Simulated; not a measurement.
```yaml
crystal:
  periodic: [false, false, false]
  atoms:
    - {symbol: Cu, position_ang: [-1.374409, -0.724277, -2.179124]}
    - {symbol: S, position_ang: [-1.413565, -0.740209, -0.030107]}
    - {symbol: C, position_ang: [-0.961309, 1.036376, 0.394882]}
    - {symbol: C, position_ang: [0.487706, 1.013422, 0.899889]}
    - {symbol: C, position_ang: [1.208891, -0.156241, 0.217548]}
    - {symbol: C, position_ang: [0.293270, -1.364206, 0.382289]}
    - {symbol: H, position_ang: [-1.684307, 1.398899, 1.150521]}
    - {symbol: H, position_ang: [-1.084236, 1.626238, -0.531975]}
    - {symbol: H, position_ang: [0.983963, 1.985043, 0.700290]}
    - {symbol: H, position_ang: [0.498667, 0.861155, 2.000036]}
    - {symbol: H, position_ang: [1.348909, 0.053157, -0.864965]}
    - {symbol: H, position_ang: [2.208783, -0.345069, 0.660433]}
    - {symbol: H, position_ang: [0.514294, -2.207963, -0.297299]}
    - {symbol: H, position_ang: [0.270740, -1.733452, 1.428336]}
    - {symbol: F, position_ang: [-1.297387, -0.702853, -3.930754]}
basis:
  gaussian: {orbitals: def2-TZVP, initial_orbitals: start.molden}
total_charge: 1
magnetization: {spin_polarized: true, initial_magnetization: 1}
hamiltonian: {xc: {name: wB97M-V}}
scf: {omitted_lower_state_checks: [starts]}
output: {orbitals: {seedname: orbitals}}
```

The file start.molden holds the orbitals of an earlier run on this structure, at another level or in another basis.

```sh
$ dft run in.yaml --threads 4 --pin off --events-out ev --progress --plain --max-ram 4787MiB
```

Question: Does this run fit into the memory that it is given?

Answer: No. It has 285 basis functions, and the program plans for 4.80 GiB where 4.67 GiB are given.

Run time: the wB97M-V/def2-TZVP single point behind this (15 atoms in its input) lasted 3.5 s of wall time on 4 threads of Arm Neoverse V1. The host was shared, and the program was a development build.
